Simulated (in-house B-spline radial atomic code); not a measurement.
Settings and results of a run for Cr IX (Cr8+). Computed with a radial B-spline atomic code at the basis-set limit: scalar-relativistic (X2C) RPBE, spin-polarised, spherical fractional occupations, Fermi nucleus of rms radius 3.6452 fm.

Command:
```bash
python run_scf.py task.json out
```
Settings (nuclear radius in fm, mass in u):
```
Z                24
configuration    [Ne] 3s2 3p4
hamiltonian      x2c
method           rpbe,pbe
spin_polarised   True
nucleus          fermi
rms_radius       3.6452
atomic_mass      51.9405
speed_of_light   137.035999084
```

Output (hartree, bohr):
```
 radial grid: 64 intervals, B-splines of order 8, outer radius 7.931 bohr

 iter        energy (Eh)    residual
    1       -1023.235142    7.87e-01
    2       -1027.945709    2.18e-01
    3       -1028.268625    7.80e-02
    4       -1028.312684    2.76e-02
    5       -1028.318911    8.19e-03
    6       -1028.319430    8.64e-05
    7       -1028.319430    9.56e-06
    8       -1028.319430    2.02e-07

 total energy                     -1028.31943
 kinetic                            1040.8233
 electron-nucleus                  -2348.7187
 Hartree                             323.2408
 exchange-correlation                -43.6648

 orbital      occ     eigenvalue          <r>       <r^2>       <1/r>       <r^4>       r_max
 1s up      1.000      -222.7214    0.0632589  0.00539484     24.1651 7.52646e-05     0.04128
 1s down    1.000      -222.6820    0.0632493  0.00539318     24.1682 7.52238e-05     0.04127
 2s up      1.000       -31.1872     0.291841    0.100626     5.11163   0.0176906      0.2431
 2s down    1.000       -31.1580     0.291666    0.100451     5.11157   0.0175905      0.2432
 2p up      3.000       -27.2944     0.258673   0.0822702     4.97019    0.013768      0.1973
 2p down    3.000       -27.2479     0.258633   0.0821894     4.96868   0.0137022      0.1976
 3s up      1.000        -8.5319     0.814166     0.75488     1.75319     0.85952      0.7394
 3s down    1.000        -8.3563     0.817722    0.762235     1.74553    0.880416      0.7404
 3p up      3.000        -7.4056      0.82809      0.7911     1.65536    0.981863      0.7418
 3p down    1.000        -7.2341     0.832902    0.801436     1.64739     1.01358      0.7432
```

Radii and densities under X2C are those of the two-component orbitals, without the picture-change correction, which makes inner s shells of heavy atoms about 5 % too small.

Timing: the calculation behind this took 0.09 s on one thread (processor not recorded).
